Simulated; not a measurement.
# Nudged elastic band run: C2H6Cl2Ga

Input file:

```yaml
crystal:
  periodic: [false, false, false]
  atoms:
    - { symbol: Ga, position_ang: [0.206573, 0.145586, 0.449084] }
    - { symbol: H, position_ang: [0.37382, 1.701499, 0.276595] }
    - { symbol: Cl, position_ang: [1.537469, -1.217518, -0.627317] }
    - { symbol: C, position_ang: [-1.7209, -0.158116, -0.822389] }
    - { symbol: H, position_ang: [-1.8258, -1.23045, -0.578767] }
    - { symbol: H, position_ang: [-2.340721, 0.514804, -0.202001] }
    - { symbol: C, position_ang: [-1.44218, 0.226733, -2.233818] }
    - { symbol: H, position_ang: [-2.372842, 0.077288, -2.836852] }
    - { symbol: H, position_ang: [-1.166621, 1.294862, -2.340947] }
    - { symbol: H, position_ang: [-0.654265, -0.401218, -2.693076] }
    - { symbol: Cl, position_ang: [-0.515033, -0.675067, 2.339787] }
magnetization:
  spin_polarized: true
  initial_magnetization: 1
basis:
  gaussian: { orbitals: def2-SVP }
hamiltonian:
  xc: pbe
neb:
  order_check: false
  images: 3
  f_tol: 0.03
  max_iterations: 60
  climbing: true
  final_atoms:
    - { symbol: Ga, position_ang: [0.20553694, 0.62616535, -0.13557056] }
    - { symbol: H, position_ang: [0.31405734, 0.37408789, 2.3504307] }
    - { symbol: Cl, position_ang: [1.88586285, -0.44597656, -1.10118445] }
    - { symbol: C, position_ang: [-1.63222825, 0.28006867, -0.97093104] }
    - { symbol: H, position_ang: [-1.99960816, -0.5763272, -0.36508847] }
    - { symbol: H, position_ang: [-2.26492716, 1.15789339, -0.73043159] }
    - { symbol: C, position_ang: [-1.56263631, -0.02950701, -2.46223717] }
    - { symbol: H, position_ang: [-2.56731805, -0.30314156, -2.85446114] }
    - { symbol: H, position_ang: [-1.21079009, 0.83982978, -3.05413313] }
    - { symbol: H, position_ang: [-0.87874966, -0.87379836, -2.67972755] }
    - { symbol: Cl, position_ang: [-0.20969946, -0.77089141, 2.7336334] }
  initial_path:
    images:
      - { positions_ang: [[0.206573, 0.145586, 0.449084], [0.37382, 1.701499, 0.276595], [1.537469, -1.217518, -0.627317], [-1.7209, -0.158116, -0.822389], [-1.8258, -1.23045, -0.578767], [-2.340721, 0.514804, -0.202001], [-1.44218, 0.226733, -2.233818], [-2.372842, 0.077288, -2.836852], [-1.166621, 1.294862, -2.340947], [-0.654265, -0.401218, -2.693076], [-0.515033, -0.675067, 2.339787]] }
      - { positions_ang: [[0.1141518, 0.04211021, 0.21050111], [0.22664178, 0.82818874, 1.03376239], [1.72843015, -0.7186048, -0.91741134], [-1.71971474, -0.04860029, -0.89343362], [-2.08305318, -1.02619925, -0.64315111], [-2.2923079, 0.75086392, -0.42625415], [-1.46375706, 0.16129772, -2.34996048], [-2.40545394, -0.0203057, -2.91545591], [-1.14184024, 1.19776442, -2.55078015], [-0.69229934, -0.53547033, -2.71742264], [-0.19129734, -0.35264163, 2.8999049]] }
      - { positions_ang: [[0.0217306, -0.06136559, -0.02808178], [0.07946356, -0.04512152, 1.79092978], [1.91939131, -0.2196916, -1.20750568], [-1.71852947, 0.06091542, -0.96447823], [-2.34030636, -0.8219485, -0.70753522], [-2.2438948, 0.98692383, -0.6505073], [-1.48533411, 0.09586244, -2.46610297], [-2.43806587, -0.1178994, -2.99405982], [-1.11705948, 1.10066684, -2.7606133], [-0.73033369, -0.66972267, -2.74176927], [0.13243831, -0.03021625, 3.4600228]] }
      - { positions_ang: [[0.11363377, 0.28239988, -0.08182617], [0.19676045, 0.16448318, 2.07068024], [1.90262708, -0.33283408, -1.15434507], [-1.67537886, 0.17049205, -0.96770464], [-2.16995726, -0.69913785, -0.53631184], [-2.25441098, 1.07240861, -0.69046944], [-1.52398521, 0.03317771, -2.46417007], [-2.50269196, -0.21052048, -2.92426048], [-1.16392479, 0.97024831, -2.90737322], [-0.80454168, -0.77176051, -2.71074841], [-0.03863057, -0.40055383, 3.0968281]] }
      - { positions_ang: [[0.20553694, 0.62616535, -0.13557056], [0.31405734, 0.37408789, 2.3504307], [1.88586285, -0.44597656, -1.10118445], [-1.63222825, 0.28006867, -0.97093104], [-1.99960816, -0.5763272, -0.36508847], [-2.26492716, 1.15789339, -0.73043159], [-1.56263631, -0.02950701, -2.46223717], [-2.56731805, -0.30314156, -2.85446114], [-1.21079009, 0.83982978, -3.05413313], [-0.87874966, -0.87379836, -2.67972755], [-0.20969946, -0.77089141, 2.7336334]] }
```

Run as:

```bash
$ dft run input.yaml --threads 4 --pin off --max-ram 5120MiB --backend cpu --events-out ev --progress --plain --runs-dir out
```

Output, in part (warnings, iteration lines, the closing report on the highest movable image, with atoms numbered from 0):

```
NEB end point (image 0): max|allowed force component| = 2.146e-2 eV/Å (the criterion of neb.relax_end_points is 1.000e-2)
NEB end point (image 4): max|allowed force component| = 1.092e-2 eV/Å (the criterion of neb.relax_end_points is 1.000e-2)
NEB iter   1: max|band force component| = 1.173e1 eV/Å  barrier→ = 3.8380 eV  barrier← = 3.2352 eV  Δτ_max = 0.2000 Å  (300 SCF iters)
NEB iter   2: max|band force component| = 5.197e0 eV/Å  barrier→ = 1.8046 eV  barrier← = 1.2019 eV  Δτ_max = 0.2000 Å  (108 SCF iters)
NEB iter   3: max|band force component| = 2.565e0 eV/Å  barrier→ = 1.1573 eV  barrier← = 0.5546 eV  Δτ_max = 0.1999 Å  (101 SCF iters)
NEB iter   4: max|band force component| = 1.073e0 eV/Å  barrier→ = 1.1251 eV  barrier← = 0.5223 eV  Δτ_max = 0.2000 Å  (110 SCF iters)
NEB iter   5: max|band force component| = 6.561e-1 eV/Å  barrier→ = 0.9995 eV  barrier← = 0.3968 eV  Δτ_max = 0.1972 Å  (103 SCF iters)
NEB iter   6: max|band force component| = 3.442e-1 eV/Å  barrier→ = 0.8558 eV  barrier← = 0.2531 eV  CI = image 2  Δτ_max = 0.2000 Å  (102 SCF iters)
NEB iter   7: max|band force component| = 3.942e-1 eV/Å  barrier→ = 0.8483 eV  barrier← = 0.2456 eV  CI = image 2  Δτ_max = 0.0998 Å  (109 SCF iters)
NEB iter   8: max|band force component| = 2.964e-1 eV/Å  barrier→ = 0.8089 eV  barrier← = 0.2062 eV  CI = image 2  Δτ_max = 0.0996 Å  (101 SCF iters)
NEB iter   9: max|band force component| = 2.029e-1 eV/Å  barrier→ = 0.7850 eV  barrier← = 0.1823 eV  CI = image 2  Δτ_max = 0.1005 Å  (101 SCF iters)
NEB iter  10: max|band force component| = 1.730e-1 eV/Å  barrier→ = 0.7770 eV  barrier← = 0.1743 eV  CI = image 2  Δτ_max = 0.0677 Å  (100 SCF iters)
NEB iter  11: max|band force component| = 8.015e-2 eV/Å  barrier→ = 0.7739 eV  barrier← = 0.1712 eV  CI = image 2  Δτ_max = 0.0418 Å  (101 SCF iters)
NEB iter  12: max|band force component| = 4.965e-2 eV/Å  barrier→ = 0.7731 eV  barrier← = 0.1704 eV  CI = image 2  Δτ_max = 0.0428 Å  (103 SCF iters)
NEB iter  13: max|band force component| = 3.608e-2 eV/Å  barrier→ = 0.7729 eV  barrier← = 0.1702 eV  CI = image 2  Δτ_max = 0.0439 Å  (104 SCF iters)
NEB iter  14: max|band force component| = 1.385e-2 eV/Å  barrier→ = 0.7728 eV  barrier← = 0.1700 eV  CI = image 2  Δτ_max = 0.0000 Å  (269 SCF iters)
Total energy: -79558.44835241 eV, -2923.7190502979 hartree
Atom 0 at     0.107046     0.104858     0.045646 Å, force     0.001425    -0.001093     0.005230 eV/Å
Atom 1 at     0.316736     0.843748     1.648495 Å, force    -0.000811    -0.001741     0.002403 eV/Å
Atom 2 at     1.903538    -0.933645    -0.637199 Å, force    -0.003778     0.002239    -0.003073 eV/Å
Atom 3 at    -1.634102    -0.036236    -0.917597 Å, force     0.002714    -0.005237     0.004334 eV/Å
Atom 4 at    -1.974726    -1.069265    -0.686854 Å, force     0.001612     0.000786     0.001930 eV/Å
Atom 5 at    -2.337109     0.659104    -0.416289 Å, force    -0.003540     0.005753    -0.001351 eV/Å
Atom 6 at    -1.531634     0.211168    -2.422937 Å, force     0.002347     0.001280    -0.000992 eV/Å
Atom 7 at    -2.515060     0.056075    -2.916112 Å, force    -0.001988    -0.001338    -0.001930 eV/Å
Atom 8 at    -1.213100     1.247858    -2.655337 Å, force     0.000601     0.000741     0.000954 eV/Å
Atom 9 at    -0.808497    -0.474187    -2.909304 Å, force     0.000674    -0.002477    -0.004848 eV/Å
Atom 10 at    -0.233593    -0.331076     2.597788 Å, force     0.000743     0.001087    -0.002656 eV/Å
Dipole moment:    -0.448416     0.249181    -0.272339 e Å
```

The forces met the threshold. Another band between the same ends (7 images) ends at a top of the same energy, where a vibrational analysis finds 1 clearly imaginary mode. So few images can step over the top or miss a turn of the path.

Final band (atoms are numbered from 1 in the order of the input):

```tsv
image	path coordinate (Å)	energy (kcal/mol)	Ga1–H2 (Å)	Ga1–Cl11 (Å)	H2–Cl11 (Å)
0	0.00	0.0	1.57	2.18	3.27
1	1.05	9.2	1.62	2.24	2.67
2	2.10	17.8	1.78	2.61	1.61
3	3.14	14.0	2.35	3.23	1.33
4	4.18	13.9	2.50	3.22	1.32
```

Time of the run: 100 s on 4 threads of Arm Neoverse V2, on a shared host, peak memory 0.26 GiB.
